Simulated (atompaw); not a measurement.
**LDA (PW92) PAW (atompaw) dataset for iron, scalar-relativistic all-electron reference.**

iron, PAW, made with atompaw 4.2.0.5 (LDA (PW92), scalar-relativistic). Core [Ne] 3s2, reference 3p6 3d6.5 4s1.5 4p0. Waves: 4s (bound): rc 2.10 bohr; 4s channel at 1.65 Ry: rc 2.10 bohr; 3p (bound): rc 1.15 bohr; 4p (bound, empty): rc 1.30 bohr; 3d (bound): rc 1.35 bohr; 3d channel at 0.05 Ry: rc 2.10 bohr. Local part: bessel scheme, radius 1.80 bohr. Core correction: smooth core density matched at 2.10 bohr. Augmentation charge: sinc compensation charge, radius 2.05 bohr; PAW radius 2.10 bohr; waves and projectors: custom rrkj gramschmidtortho.

What the tests gave:

```
Cutoffs needed                                           : 80 Ry and 140 Ry (the cutoffs (Ry, on a coarse ladder) from which the occupation-weighted sum of valence levels, in a spherical-Bessel basis at the reference potential, stays within 10 and 1 mRy of its value at 400 Ry)
Ghost test                                               : no extra level below or beside the all-electron valence levels (s, p, d, f tested) (spherical-Bessel basis up to 400 Ry, 20 bohr box)
Lowest eigenvalue of the overlap operator                : 0.19 (d channel)
Overlap eigenvalues printed by atompaw (projector basis) : 0.249, 0.457, 0.714, 4.64, 10.1, 27.3
Share of each valence orbital outside the PAW sphere     : 4s 78 %, 3p 1 %, 4p 94 %, 3d 11 %
```

Generation and tests took about 6.7 s on one core of a shared server CPU.
